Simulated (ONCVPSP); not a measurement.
## chromium (Cr): excitation energies, all-electron against ONCV

```
Element                 : chromium
Generator               : ONCVPSP 4.0.1
Type                    : optimised norm-conserving Vanderbilt (ONCV)
Functional              : PBE
Relativity              : scalar-relativistic
Frozen core             : [Ne]
Valence charge          : 14
Reference configuration : 3s2 3p6 3d5 (charge +1)
Partial waves           : 3s: rc 1.10 bohr, ncon 4, nbas 8, qcut 12 1/bohr, 2 projectors, debl 1 Ha; 3p: rc 1.35 bohr, ncon 3, nbas 6, qcut 8.5 1/bohr, 1 projector; 3d: rc 1.20 bohr, ncon 4, nbas 8, qcut 14.5 1/bohr, 2 projectors, debl 3.9 Ha
Local potential         : polynomial inside 0.95 bohr (lpopt 5, dvloc0 0 Ha)
Core correction         : polynomial model core, fcfact 0.4
```

In the s channel the program set the typed energies aside and used -2.976, 0.250 Ha.

Energies are relative to the spin-unpolarised reference configuration 3s2 3p6 3d5; without spin polarisation the order of configurations can differ from experiment. Not all tests gave a result: 1 of 4 tests not solved or not reliable.

```tsv
valence configuration	charge	ΔE all-electron (eV)	error AE − PS (meV)
3s2 3p6 3d5 4s1	0	-6.902	+0.8
3s2 3p6 3d4	+2	16.052	+2.3
3s2 3p6 3d3	+3	46.801	+24
```

Time and hardware: the ONCVPSP run behind this took 4.5 s on one thread (processor not recorded).
